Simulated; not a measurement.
`[NH2][Zn][Br]` + H₂S → `[NH2][Zn][SH]` + HBr  (ligand exchange at a Zn–Br bond)

Computed with an electronic-structure code on PBE0-D4/def2-TZVP structures; ΔE is electronic, products minus reactants. CCSD(T)/CBS is the MP2 limit (def2-TZVPP, def2-QZVPP) plus CCSD(T) − MP2 in def2-TZVPP, frozen cores. This one scheme is used for every species. DFT in def2-TZVPP. HSE06 is defined as in plane-wave codes. For Br outer-core shells are correlated without core-valence functions, which leaves a few kJ/mol of doubt a bond. Scalar relativity is left out up to krypton. Each species was taken in one conformer, which may not be the lowest.

(1) Is it downhill or uphill in electronic energy at CCSD(T)/CBS, and by how much? (Estimate.)

(2) What do these levels give: r2SCAN-D4, PBE0-D4, r2SCANh-D4, ωB97M-V, revPBE, r2SCAN0, HSE06, CAM-B3LYP, RPA@PBE/def2-TZVPP, CCSD(T)/def2-SVP, CCSD(T)/def2-TZVPP, MP2/def2-QZVPP? (An estimate is asked.)

Largest T1 diagnostic among the species: 0.015.

## Answers

(1) The calculation gave: Uphill: ΔE = +54.8 kJ/mol.

(2) The calculation gave: r2SCAN-D4 50.2, PBE0-D4 51.4, r2SCANh-D4 52.1, ωB97M-V 53.3, revPBE 47.1, r2SCAN0 55.0, HSE06 52.0, CAM-B3LYP 53.7, RPA@PBE/def2-TZVPP 50.8, CCSD(T)/def2-SVP 64.4, CCSD(T)/def2-TZVPP 52.6, MP2/def2-QZVPP 52.3 kJ/mol.

From BLYP to BHLYP (50 % exact exchange), in def2-TZVPP and without D4, ΔE moves by +12.1 kJ/mol. In def2-TZVPP, CCSD(T) changes the Hartree–Fock value by −21.3 kJ/mol (the triples alone add −3.0 kJ/mol) and MP2 by −23.0 kJ/mol.

Wall times of runs on species here (2 to 6 atoms): CCSD(T)/def2-SVP single point (2 runs), 0.15 to 0.45 s each on 2 threads; PBE0-D4/def2-TZVP vibrational analysis (4 runs), 2.9 to 88 s each on 2 to 4 threads. They ran on AMD EPYC 7R13 or Arm Neoverse V2 (where recorded). Some hosts were shared with other jobs. The program was a development build.
